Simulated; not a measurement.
Exchange energies: the exact (Fock) value of the Kohn-Sham orbitals and density-functional approximations, as 100 (|E| - |E exact|)/|E exact|, negative where the magnitude is too small. Species: Rn [Rn]; Mg [Ne] 3s2; Au56+ [Ar] 3d5; Mg8+ [He] 2s2. All-electron calculation, non-relativistic Kohn-Sham, exchange-only PBE, spin-polarised, spherical densities, point nucleus. Program: a radial shooting solver on a logarithmic mesh with Libxc functionals. Every spin shell is full or empty, so the densities are truly spherical. Functionals are evaluated on that one density, not self-consistently.

| functional | Rn | Mg | Au56+ | Mg8+ |
|---|---|---|---|---|
| exact (hartree) | -387.297 | -15.9362 | -206.322 | -9.22273 |
| LDA | -3.72 | -8.51 | -5.79 | -12.56 |
| B88 | +0.02 | +0.19 | -0.07 | -0.11 |
| PBEsol | -1.79 | -3.56 | -2.68 | -5.16 |
| PW86 | -0.45 | +0.86 | -0.23 | +0.76 |
| WC | -0.64 | -1.58 | -1.17 | -2.93 |
| AM05 | -3.54 | -7.32 | -5.19 | -9.93 |
| SOGGA | -1.79 | -3.61 | -2.71 | -5.30 |
| G96 | +0.43 | +0.20 | +0.27 | -0.07 |
| APBE | +0.19 | +0.88 | +0.22 | +0.64 |
| revTPSS | -0.93 | -0.15 | -0.98 | +0.32 |
| SCAN | +0.02 | +0.36 | +0.11 | -0.41 |
| Tao-Mo | -0.87 | +0.21 | -0.83 | +0.70 |
| MVS | +0.04 | -0.10 | -0.12 | -0.71 |

Timing: 4 timed runs behind this took 0.14 to 0.42 s of wall time each, on one thread (processor not recorded).
